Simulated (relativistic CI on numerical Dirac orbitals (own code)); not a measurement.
**Lv103+: q coefficients and field-shift factors**

These numbers are calculated, not measured: Dirac-Coulomb-Breit CI, orbitals from a KLI potential per configuration, derivatives by finite differences, unscaled Slater integrals, QED left out (own radial code, finite nucleus).

Configurations in the expansion (outside the closed core [Ne]): 3s2 3p, 3s2 3d, 3s 3p2, 3p3, 3s 3p 3d, 3p 3d2, 3s 3d2, 3p2 3d. Levels of other configurations are missing.

With x = (α/α₀)² − 1 an excitation energy changes as ω = ω₀ + qx; K = 2q/ω₀ is the relative enhancement. Terms are leading LS components, so labels can repeat. The field-shift factor is F = δν/δ⟨r²⟩ for the transition from the lowest level.

Lowest level 3s2 3p 2P°_1/2.

| Level | ω₀ (cm⁻¹) | q (cm⁻¹) | F (GHz/fm²) |
| --- | --- | --- | --- |
| 3s 3p2 4P_1/2 | 2822560 | -1.03e+06 | -412000 |
| 3s2 3p 2P°_3/2 | 30061566 | 5.702e+07 | -149000 |
| 3s 3p2 4P_3/2 | 32370006 | 5.583e+07 | -547000 |
| 3s 3p2 2D_5/2 | 32641961 | 5.578e+07 | -555000 |
| 3s 3p2 2D_3/2 | 32843166 | 5.623e+07 | -424000 |
| 3s 3p2 2P_1/2 | 33085857 | 5.581e+07 | -555000 |
| 3s2 3d 2D_3/2 | 33578037 | 5.686e+07 | -287000 |
| 3s 3p 3d 4F°_3/2 | 35371499 | 5.591e+07 | -578000 |
| 3s 3p 3d 2F°_5/2 | 35675726 | 5.604e+07 | -554000 |
| 3p3 2P°_3/2 | 35723153 | 5.527e+07 | -815000 |
| 3s 3p 3d 4D°_1/2 | 36147568 | 5.627e+07 | -554000 |
| 3s 3p 3d 2P°_3/2 | 36376598 | 5.59e+07 | -674000 |
| 3s2 3d 2D_5/2 | 38509310 | 6.294e+07 | -146000 |

At this charge energies of transitions that change n are usually good to better than 1 %, and those within a shell (Δn = 0) to a few per cent.

Task: Which transition from the lowest level has the largest |K|?

Result: 3s2 3p 2P°_3/2 at 30061566 cm⁻¹, K = 3.79.
